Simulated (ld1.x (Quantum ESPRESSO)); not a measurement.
# Configuration tests for O (Z = 8) (PAW)

- Element: O (Z = 8)
- Generator: ld1.x (Quantum ESPRESSO) 7.5
- Type: PAW
- Functional: PBE
- Relativity: non-relativistic
- Frozen core: [He]
- Valence charge: 6
- Reference configuration: 2s2 2p4
- Partial waves: 2s (bound): rcut 0.70, rcutus 0.90 bohr; 2s channel at -0.85 Ry: rcut 0.70, rcutus 0.90 bohr; 2p (bound): rcut 1.50, rcutus 1.95 bohr; 2p channel at 2.4 Ry: rcut 1.50, rcutus 1.95 bohr
- Local potential: all-electron potential smoothed inside 1.90 bohr (lloc = -1)
- Core correction: Bessel-smoothed model core inside 0.85 bohr
- Augmentation charge: PSQ, inside the norm-conserving radii

Energies are relative to the spin-unpolarised reference configuration 2s2 2p4; without spin polarisation the order of configurations can differ from experiment. Not all tests gave a result: test run stopped at test 4 of 7 (negative rho).

Its overlap operator is not positive definite in a basis up to 400 Ry (lowest eigenvalue s -54.19), so the file is unfit for use: the generalised eigenproblem breaks down once the basis is large enough, and its test numbers describe a broken file.

| valence configuration | charge | ΔE all-electron (eV) | error AE − PS (meV) |
| --- | --- | --- | --- |
| 2s2 2p3 | +1 | 16.439 | -1.7 |
| 2s2 2p2 | +2 | 50.033 | -30 |
| 2s2 2p1 | +3 | 103.905 | -136 |

Levels in the configuration 2s2 2p1:

| level | all-electron (eV) | pseudo (eV) |
| --- | --- | --- |
| 2s | -79.417 | -79.565 |
| 2p | -64.956 | -65.097 |

The ghost test of this file was not conclusive.

Run time: the run behind this took 0.81 s on one thread (processor not recorded).
